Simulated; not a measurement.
Program: an electronic-structure code. Geometries: PBE0-D4/def2-TZVP. ΔE: electronic, gas phase. CBS: MP2 limit from def2 TZ/QZ plus the TZ coupled-cluster correction, frozen cores. Each species was taken in one conformer, which may not be the lowest.

Reaction (formal exchange of groups at the Al–C bond): `[OH][AlH][CH2]N[SiH3]` + `FCS` → `[OH][AlH][CH2]F` + `[SiH3]NCS`

```csv
level,ΔE (kJ/mol)
CCSD/def2-TZVPP,10.3
MP2/def2-QZVPP,13.2
HF/CBS(def2),-1.8
CCSD/CBS(def2),10.2
```

Task: What does CCSD(T)/CBS give? (Estimate.)

Result: The calculation gave: +12.5 kJ/mol. The listed levels differ from it by -2.2, 0.7, -14.3, -2.3 kJ/mol.

Largest T1 diagnostic among the species: 0.012.

The D4 term adds +3.3 kJ/mol with B3LYP and +1.9 kJ/mol with PBE0; it sums over pairs of atoms, weighted by their polarisabilities, and B3LYP, whose exchange is more repulsive, gets the larger term. In def2-TZVPP, CCSD(T) changes the Hartree–Fock value by +14.9 kJ/mol (the triples alone add +2.3 kJ/mol) and MP2 changes it by +15.4 kJ/mol.

B3LYP here is the variant with VWN-RPA as its local correlation; programs differ in this.

CCSD(T)/CBS has its own doubt, a few kJ/mol and more with outer-core shells, so smaller differences from it don't rank the levels.

Wall times of runs on species here (6 to 13 atoms): PBE0-D4/def2-TZVPP single point (4 runs), 1.4 to 4.6 s each on 2 to 4 threads; PBE0-D4/def2-TZVP vibrational analysis (2 runs), 38 to 99 s each on 2 threads. They ran on Arm Neoverse V1 or Arm Neoverse V2. The hosts were shared, so the times are rough. The program was a development build.
